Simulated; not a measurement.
Saddle point of C3H10Cl2HfN2, singlet (C₃H₁₀Cl₂HfN₂ ([CH3][NH][Hf]([Cl])([Cl])[N]([CH3])[CH3]) → C₂H₅Cl₂HfN ([CH3][N]1[CH2][Hf]1([Cl])[Cl]) + CH₅N ([CH3][NH2]) (still joined by a long Hf–N bond); bonds formed: Hf1–C6, N2–H7; bonds broken: C6–H7; bonds weakened to dative contacts: Hf1–N2), PBE0-D4/def2-TZVP structure:

```xyz
18
angstrom
Hf 0.3813 -1.2649 0.0979
N 1.3592 0.0015 -1.4067
C 0.6878 0.4431 -2.6197
N -0.6800 -0.2379 1.3863
C -1.6042 -0.0779 2.4659
C -0.0862 0.9176 0.7431
H 0.8587 0.6598 -0.4092
Cl 2.1729 -2.3412 1.2056
Cl -1.0858 -2.6985 -1.0840
H 2.3602 -0.0901 -1.5225
H -0.3468 0.7095 -2.3806
H 1.1622 1.3319 -3.0464
H 0.6506 -0.3368 -3.3856
H -1.9542 -1.0530 2.8115
H -2.4786 0.5100 2.1567
H -1.1391 0.4409 3.3144
H -0.8211 1.5810 0.2663
H 0.5629 1.5052 1.4071
```

Energies are electronic, without zero-point energy. Barriers and step energies count from the start structure reached by relaxing down the imaginary mode; all methods use the PBE0-D4 structures, on which another method's saddle can fall below an end. Program: an electronic-structure code. Basis: def2-TZVPP, with def2-QZVPP for the basis limit. Cores are frozen in the correlated methods. Core potentials replace the inner electrons of the atoms past krypton. B3LYP uses VWN-RPA correlation. Extrapolation: Hartree–Fock as exp(−7.88 √X), correlation as X^−2.97.

| method | barrier (kJ/mol) | step energy (kJ/mol) |
| --- | --- | --- |
| SPW92 | ? | 92.5 |
| PBE-D4 | 160.5 | 99.5 |
| BLYP-D4 | ? | 111.9 |
| r2SCAN-D4 | 170.4 | 103.5 |
| B97M-V | 186.4 | 104.8 |
| PBE0-D4 | 170.9 | 98.3 |
| B3LYP-D4 | 192.4 | 110.0 |
| r2SCAN0-D4 | 177.6 | 101.3 |
| BHLYP-D4 | 208.6 | 110.7 |
| CAM-B3LYP-D4 | 191.6 | 109.1 |
| wB97X-V | 185.1 | 103.4 |
| wB97M-V | ? | 99.8 |
| B2PLYP | 183.9 | 104.6 |
| PBE-QIDH | 172.5 | 95.2 |
| RPA on PBE | 180.3 | 98.8 |
| HF | 241.4 | 119.0 |
| MP2 | 168.8 | 92.1 |
| CCSD | 191.1 | 101.0 |
| CCSD(T) | 180.6 | 98.1 |

Question: Fill in the withheld barriers. (Judge from chemistry; the value comes from the calculation.)

Answer: Computed: wB97M-V 182.5; SPW92 133.1; BLYP-D4 186.8 kJ/mol. Each is the energy of the saddle less that of the start structure, by the same method.

For comparison, the barrier by CCSD(T) at an estimated basis limit (MP2 extrapolated from triple and quadruple zeta, plus CCSD(T) − MP2 in triple zeta) is 180.1 kJ/mol.

No T1 diagnostic of these runs exceeds 0.015.

Labels in which every atom is bracketed show which atoms are joined, not bond orders.

For scale, one of the runs: CCSD(T)/def2-TZVPP, 435 basis functions, launched by `dft run in.yaml --threads 4 --pin off --events-out ev --progress --plain --max-ram 66560MiB --backend cuda --devices 0, --max-vram 37GiB`. The run took 28 s on 4 CPU threads of an AMD EPYC 7R13 and a share of one NVIDIA H100 (shared host), with 1.1 GiB of host memory at its peak.
